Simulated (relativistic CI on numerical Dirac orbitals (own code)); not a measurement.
Calculated at this level of theory: Dirac-Coulomb-Breit CI, KLI orbitals optimised for each configuration, QED by a radiative potential, unscaled Slater integrals (own radial code, finite nucleus).

The strongest absorption lines from the ground level of an ion, among the configurations computed and to levels below about 162 eV (vacuum wavelength in Å, gf): 89.820 (0.57), 90.235 (0.055), 92.820 (0.25), 94.495 (0.12), 95.300 (0.38), 95.846 (0.21), 96.736 (0.45), 100.70 (0.13).

Which ion is it?
A. Cm XXII
B. Cm XXIV
C. Fm XXVIII
D. Cm XXVI

B. Cm XXIV has 73 electrons and the ground level 5s2 5p6 5d5 4P_5/2; the strongest line goes to 5s2 5p6 5d4 5f 4G°_7/2. The pattern of lines fixes the number of electrons, and along that sequence the line energies rise steadily with the charge (about as its square where n changes within one kind of shell, about linearly where n is kept but much faster in heavy ions where fine structure, which grows about as Z⁴, sets the gap, and irregularly where shells cross), which fixes Z. Configurations outside the model, such as inner-shell arrays, can give stronger lines. At this charge energies of transitions that change n are usually good to better than 1 %, and those within a shell (Δn = 0) to a few per cent. Terms inside the open d or f shell come out 10 to 20 % too wide with unscaled integrals.

LS names give the leading component of a level, which can be under half, so a name can repeat, a term be missing and a line seem to break the LS rules.

Timing: the run behind this took 1.5 s of wall time on one thread of Arm Neoverse V1. The host was shared with other jobs, which can slow a run.
